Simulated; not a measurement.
Reactions of CH5NSSi (`CS[Si]N`).

Calculated with an electronic-structure code (gas phase, PBE0-D4/def2-TZVP geometries, no zero-point term in ΔE). CCSD(T)/CBS is the MP2 limit (def2-TZVPP, def2-QZVPP) plus CCSD(T) − MP2 in def2-TZVPP, frozen cores. This one scheme is used for every species, atoms too. No spin–orbit coupling; open shells (•) take unrestricted orbitals. Spin–orbit coupling would lower the free atoms: a little for C, S, Si. Elements past krypton have def2 core potentials. Bonds to Br, W are less sure, by a few kJ/mol each and by 10 to 20 or more in all where they break to atoms, as the def2 sets lack core-valence functions. Scalar relativity is left out up to krypton. One conformer a species, not always the lowest.

```csv
reaction,HF/CBS(def2) (kcal/mol),CCSD(T)/CBS(def2) (kcal/mol)
`CS[Si]N` + NH₃ → `N[Si]N` + CH₃SH,-2.3,2.5
`CS[Si]N` + H₂O → `CS[Si]O` + NH₃,-8.1,-6.6
`CS[Si]N` + `C[O][W](=[NH])(=[NH])[OH]` → `C[O][W](=[NH])(=[NH])[O]C` + `N[Si]S`,5.3,8.7
`CS[Si]N` + HBr → `N[Si]Br` + CH₃SH,-12.2,-8.5
`CS[Si]N` + HCl → `CS[Si]Cl` + NH₃,-4.3,-6.2
`CS[Si]N` → C• + 5 H• + N• + S• + Si•,528.3,754.1
`CS[Si]N` → `SC1N[SiH2]1`,50.1,48.1
`CS[Si]N` + H₂ → `N[SiH]` + CH₃SH,13.2,21.1
`CS[Si]N` + H–F → `N[Si]F` + CH₃SH,-24.3,-16.3
`CS[Si]N` + `CNC` → `CN(C)[Si]N` + CH₃SH,1.2,1.1
```

Largest T1 diagnostic: 0.020, for `C[O][W](=[NH])(=[NH])[OH]`.

Wall-clock times of runs on species here: PBE0-D4/def2-TZVP vibrational analysis (19 runs), 0.15 s to 3.4 min each. They ran on 2 to 4 threads of various AMD EPYC, Arm Neoverse and Intel Xeon processors (where recorded), plus one NVIDIA H100 GPU for one of the runs. Some shared hosts and GPUs; development build.
